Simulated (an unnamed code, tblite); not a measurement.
Cost and result up the ladder for MoO2(OiPr)2 (C6H14MoO4) (25 atoms). The state is a singlet with charge 0. Geometry: PBE-D4/def2-SVP.

Cartesian coordinates in Å:
```
Mo -0.303 0.221 -0.235
O -1.996 0.023 -0.144
O -0.001 1.428 -1.404
O 0.517 -1.381 -0.746
C 0.914 -2.009 -1.978
C 2.059 -1.228 -2.614
C -0.297 -2.164 -2.895
H 1.275 -3.017 -1.676
H 1.728 -0.206 -2.890
H 2.413 -1.739 -3.532
H 2.913 -1.144 -1.913
H -1.116 -2.701 -2.378
H -0.674 -1.169 -3.213
H -0.025 -2.735 -3.806
O 0.369 0.740 1.431
C -0.124 1.436 2.589
C -1.187 0.595 3.289
C -0.616 2.825 2.190
H 0.763 1.540 3.254
H -2.065 0.450 2.627
H -1.528 1.096 4.217
H -0.783 -0.400 3.561
H 0.175 3.383 1.652
H -1.504 2.747 1.528
H -0.907 3.409 3.086
```

The unnamed code on 4 threads of Arm Neoverse V2 on a shared host; xTB runs through tblite. Times are rough, summed over both states, and most runs start from the orbitals of an earlier one. PBE0-D4/def2-TZVP serves as the yardstick here, not as an exact answer. The other state is a triplet.

In the def2 sets Mo takes a core potential; there is no spin–orbit coupling. The xTB rows come from tblite.

xTB has no spin-polarisation term.

```
                          level  functions  wall time  vertical triplet (eV)  difference from PBE0-D4/def2-TZVP (eV)
                       GFN2-xTB         63          -                   4.41                                    0.52
                       GFN1-xTB         77          -                   5.28                                    1.39
               PBE-D4/def2-TZVP        434       36 s                   4.15                                    0.26
            r2SCAN-D4/def2-TZVP        434       65 s                   4.11                                    0.23
PBE0-D4/def2-TZVP (with forces)        434       84 s                   3.89                                    0.00
```

Wall time of the runs with 25 atoms in the input: PBE-D4/def2-TZVP single point in the unnamed code (2 runs), 8 to 28 s each on 4 threads; r2SCAN-D4/def2-TZVP single point in the unnamed code (2 runs), 17 to 48 s each on 4 threads; PBE0-D4/def2-TZVP single point in the unnamed code (2 runs), 27 to 57 s each on 4 threads. They ran on Arm Neoverse V2. Each time covers all that its run computed. The machines were shared, so the times are rough. The unnamed code was a development build.
